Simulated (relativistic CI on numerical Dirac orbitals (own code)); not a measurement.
## Radial parameters of Ds⁹⁶⁺

Calculated at this level of theory: Dirac-Coulomb-Breit CI, orbitals from a KLI potential per configuration, model QED, unscaled Slater integrals (own radial code, finite nucleus).

Slater integrals F^k, G^k are unscaled and averaged over j, outside the closed core [Ne]; ζ comes from projecting the Hamiltonian with its Breit term on Σ l·s of the shell.

- 3s²3p²: F^2(3p,3p) = 860970, ζ(3p) = 1.462e+07 cm⁻¹; <r>(3p) = 0.1086, <r^2>(3p) = 0.01387 (bohr units).
- 3s²3p3d: ζ(3p) = 1.4621e+07, F^2(3p,3d) = 885920, G^1(3p,3d) = 930600, G^3(3p,3d) = 621130, ζ(3d) = 1.6159e+06 cm⁻¹; <r>(3p) = 0.1086, <r^2>(3p) = 0.01388, <r>(3d) = 0.1001, <r^2>(3d) = 0.01157 (bohr units).
- 3s3p³: F^2(3p,3p) = 860910, G^1(3s,3p) = 1.1277e+06, ζ(3p) = 1.4624e+07 cm⁻¹; <r>(3s) = 0.1041, <r^2>(3s) = 0.01257, <r>(3p) = 0.1086, <r^2>(3p) = 0.01388 (bohr units).

Averages of the first 10 configurations, taken without configuration mixing, which lowers the lowest level and can move excited configurations by several eV; other configurations of the list can lie among them:

| Configuration | Parity | States | Average energy above the lowest level (eV) |
| --- | --- | --- | --- |
| 3s²3p² | even | 15 | 3613.1 |
| 3s²3p3d | odd | 60 | 5200.6 |
| 3s3p³ | odd | 40 | 5758.9 |
| 3s²3d² | even | 45 | 6803.0 |
| 3p⁴ | even | 15 | 7945.0 |
| 3s3p²3d | even | 300 | 7329.1 |
| 3p²3d² | even | 675 | 11065.6 |
| 3s3p3d² | odd | 540 | 8914.1 |
| 3p³3d | odd | 200 | 9497.9 |
| 3s²3d4s | even | 20 | 11906.9 |

The calculation behind this took 0.77 s (wall time) on one thread (processor not recorded).
